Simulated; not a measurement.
Cd20+, configuration [Ar] 3d10 (the NIST ground configuration).

Method: non-relativistic Kohn-Sham, LB94 model potential, spin-polarised, spherical densities, point nucleus; relativity is left out, which matters for an element this heavy; computed with a radial shooting solver on a logarithmic mesh with Libxc functionals.

Energy parts (eV):
part                   energy
kinetic            144410.219
electron-nucleus  -326540.356
Hartree             41502.816
(The LB94 potential has no energy functional, so no total or exchange-correlation energy is given.)

Orbitals (lengths in bohr, moments of r in powers of bohr; r(90%) holds 90 % of the orbital's charge):
\begin{tabular}{lrrrr}
orbital & occ. & eigenvalue (eV) & r(90%) & <r> \\ \hline
1s & 2 & -26361.35 & 0.0563 & 0.03166 \\
2s & 2 & -4332.634 & 0.210 & 0.1368 \\
2p & 6 & -4085.681 & 0.189 & 0.1167 \\
3s & 2 & -1248.983 & 0.537 & 0.3668 \\
3p & 6 & -1147.587 & 0.534 & 0.3570 \\
3d & 10 & -960.9747 & 0.511 & 0.3255 \\
4s & 0 & -575.4768 & 1.07 & 0.7598 \\
4p & 0 & -536.9848 & 1.10 & 0.7699 \\
4d & 0 & -470.8955 & 1.14 & 0.7819 \\
4f & 0 & -400.5510 & 1.14 & 0.7744 \\
\end{tabular}

The highest occupied level is 3d at -960.97 eV. The electron density at the nucleus is 7.75e+04 e/bohr^3. The density falls to 0.001 e/bohr^3 at r = 1.13 bohr. Summed over all electrons, <r^2> = 2.587 bohr^2, which gives a Langevin (diamagnetic) susceptibility term of -2.05 x 10^-6 cm^3/mol.

Cost: the run behind this needed 3 s of wall time on one thread (processor not recorded).
